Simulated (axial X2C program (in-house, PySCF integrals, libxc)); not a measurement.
**McC: from the spin-free to the two-component result**

Computed with an in-house relativistic program for diatomic molecules. Spin-free means the one-electron spin-free X2C Hamiltonian; two-component (2c) means X2C with spin–orbit coupling and atomic mean-field two-electron Coulomb and Gaunt terms, so the difference of the two also holds small scalar two-electron terms. Basis: Mc dyall-cv3z [14s16p11d8f1g], C dyall-v3z [7s6p2d1f] (cores contracted in-house); Gaussian nuclei, density fitting, unrestricted open shells. Masses: Mc 290 u (mass number), C 12.000 u.

Spin-free state: M_S = 1/2, Λ = 1 (beyond evenly filled blocks: π+α, π+β, π-α); fragments Mc + C.

```
level  Re (Å)  ωe (cm⁻¹)  De (eV)  μ (D)
 BLYP   2.226      584.5    2.830  -3.42
```

Dipoles are positive if C is the positive end.

Q: Within this multiplet, which Ω should lie lowest by the rule for regular and inverted multiplets?

A: The open π shell holds three electrons, one hole, so the multiplet is inverted: Ω = Λ + 1/2 = 3/2. The PBE0 2c search agrees.

Two-component determinant lowest at the distance of the search:

Ω = 3/2 (⟨Sz⟩ = 1.15, ⟨Lz⟩ = 0.35 at BLYP); fragments Mc + C.

```
level  Re (Å)  ωe (cm⁻¹)  De (eV)  μ (D)
 BLYP   2.516      315.1    2.026  -4.55
```

Q: From the two tables, how do the constants change at the BLYP level (2c against spin-free)?

A: At the BLYP level Re rises by 0.290 Å and ωe decreases by 269.4 cm⁻¹; De is not compared, since the atomic limits differ or miss part of their spin–orbit lowering.

The state is a single determinant with fixed occupations, the lowest that a limited PBE0 search found. De is counted from the lowest determinant-based energies of the atoms at the same level, without counterpoise correction. Density functionals use the spin component along the axis (collinear). A 2c atom that is not at its ground J level misses part of its spin–orbit lowering, and De is too large by that part (0.04 eV or less for light atoms). This holds for BLYP. PBE0 can misorder states that lie within some tenths of an eV, so this need not be the ground state of the molecule. The nearest other spin-free determinant of the search, M_S = 3/2, Λ = 1, lies 0.21 eV up at the distance of the search. Without a current term, density functionals place determinants with orbital angular momentum somewhat too high. With several unpaired electrons one determinant need not be a pure state. At some level and bond length an empty orbital lies below a filled one. The determinant is spin-polarised beyond a pure state at some levels (its spin-free form has ⟨S²⟩ too high), which makes Re and μ there less reliable.

Of two timed runs behind this (inputs of 2 atoms), the shorter took 8.2 s of wall time and the longer 9.8 s, on one thread of Arm Neoverse N1. The hosts were shared with other jobs.
